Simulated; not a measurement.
A set of 12 reactions (ligand exchange), with CCSD(T)/CBS values in kJ/mol:

| reaction | ΔE |
| --- | --- |
| `[F][In]([F])[O]CC(F)(F)F` + `C[SeH]` → `C[Se][In]([F])[F]` + `OCC(F)(F)F` | -85.2 |
| `[SiH3]B[CH2][SnH3]` + `FCS` → `FC[S][SnH3]` + `CB[SiH3]` | -34.1 |
| `FBS` + `O[SiH2]F` → `F[SiH2]OBS` + H–F | 8.7 |
| `S[SiH](Cl)CCl` + HCl → `S[SiH](Cl)Cl` + `CCl` | -95.7 |
| `C[SiH](O)N[SiH2]O` + `N[SiH2][SiH3]` → `O[SiH2]N[SiH2][SiH3]` + `C[SiH](N)O` | 0.1 |
| `N[BH][GeH]([OH])[F]` + `[SiH3]S` → `[OH][GeH]([F])[S][SiH3]` + `BN` | -54.6 |
| `[SiH3]B[CH2][SnH3]` + HCl → `ClB[CH2][SnH3]` + SiH₄ | -108.0 |
| `C[SiH](O)CF` + H₂S → `C[SiH](S)CF` + H₂O | 30.0 |
| `C#CC[SiH](F)Cl` + HCl → `F[SiH](Cl)Cl` + `C#CC` | -95.0 |
| `B[SiH](F)F` + H–F → `F[SiH](F)F` + BH₃ | -185.0 |
| `C[SiH2]C=N` + H–F → `N=C[SiH2]F` + CH₄ | -135.2 |
| `OB[SiH2][SiH2]F` + `N#CO` → `N#COBO` + `F[SiH2][SiH3]` | -139.8 |

Isolated molecules relaxed with PBE0-D4/def2-TZVP; ΔE leaves out vibrations. CCSD(T)/CBS adds triple-zeta CCSD(T) − MP2 to the extrapolated MP2 energy (def2 sets, frozen cores). This one scheme is used for every species. Functionals use def2-TZVPP. def2 core potentials past Kr. For Ge, In, Se, Sn outer-core shells are correlated without core-valence functions, which leaves a few kJ/mol of doubt a bond. Scalar relativity is left out up to krypton. One conformer a species, not always the lowest. Close contacts that the SMILES don't draw, and that count in the energies: F···In 2.52 Å in `[F][In]([F])[O]CC(F)(F)F`.

Task: Give the mean, mean absolute and largest difference (level minus CCSD(T)/CBS, kJ/mol) for: r2SCAN-D4, ωB97X-V, B2PLYP, PBE, r2SCAN, PBE0, HF/def2-TZVPP, SCS-MP2/def2-TZVPP, CCSD(T)/def2-TZVPP, HF/def2-QZVPP, MP2/def2-QZVPP, SCS-MP2/def2-QZVPP, HF/CBS(def2), CCSD/CBS(def2). (Estimate.)

Result: the program gave:
```
             level   mean  mean absolute  largest
         r2SCAN-D4   -1.7            4.2      8.6
           ωB97X-V   -0.5            3.6     -9.7
            B2PLYP   -3.4            6.7    -11.1
               PBE    2.6            7.4     17.4
            r2SCAN   -2.1            4.9     10.4
              PBE0   -0.1            5.9    -15.9
     HF/def2-TZVPP  -12.3           18.4    -31.9
SCS-MP2/def2-TZVPP   -2.8            5.0    -11.1
CCSD(T)/def2-TZVPP    1.2            2.3      4.7
     HF/def2-QZVPP  -12.7           18.8    -33.8
    MP2/def2-QZVPP   -3.2            3.8     -8.6
SCS-MP2/def2-QZVPP   -3.6            4.9    -10.7
      HF/CBS(def2)  -12.8           18.8    -34.0
    CCSD/CBS(def2)   -1.3            2.2     -4.3
```

The largest T1 diagnostic in the set is 0.015, for `[F][In]([F])[O]CC(F)(F)F` (customary mark 0.02).

CCSD(T)/CBS is a level of theory with its own doubt, and the functionals carry their triple-zeta basis error, so these figures describe this set and don't rank the functionals.

Wall-clock times of runs on species here (2 to 15 atoms): PBE0-D4/def2-TZVPP single point (43 runs), 0.15 to 7.5 s each on 2 to 4 threads, plus one NVIDIA H100 GPU for 3 of the runs; wB97X-V/def2-TZVPP single point (43 runs), 0.4 to 15 s each on 2 to 4 threads, plus one NVIDIA H100 GPU for 3 of the runs; PBE0-D4/def2-TZVP relaxation (43 runs), 0.6 s to 2.5 min each on 2 to 4 threads, plus one NVIDIA H100 GPU for 4 of the runs; PBE0-D4/def2-TZVP vibrational analysis (33 runs), 0.8 s to 3.9 min each on 2 to 4 threads, plus one NVIDIA H100 GPU for one of the runs. They ran on various AMD EPYC, Arm Neoverse and Intel Xeon processors (where recorded). Some hosts and some GPUs were shared, and the program was a development build.
